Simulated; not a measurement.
Results of a calculation; reference values are marked as such.
The uranium ion U56+, 36 electrons, occupied as [Kr]. Code: a radial shooting solver on a logarithmic mesh with Libxc functionals. Model: Dirac Kohn-Sham, PBE, spin-unpolarised, spherical densities, finite nucleus; Fermi nuclear charge, rms radius 5.8571 fm.

Spin-orbit splittings of the eigenvalues, e(l+1/2) - e(l-1/2), with zeta = 2 splitting/(2l+1) and mean radii in bohr:

\begin{tabular}{lrrrrr}
shell & occ. & splitting (eV) & zeta (eV) & <r> j=l-1/2 & <r> j=l+1/2 \\ \hline
2p & 6 & 3833 & 2556 & 0.04572 & 0.05591 \\
3p & 6 & 913.9 & 609.3 & 0.1362 & 0.1535 \\
3d & 10 & 187.9 & 75.16 & 0.1320 & 0.1371 \\
4p & 6 & 307.5 & 205.0 & 0.2857 & 0.3107 \\
\end{tabular}

The calculation behind this took 0.09 s of wall time on one thread (processor not recorded).
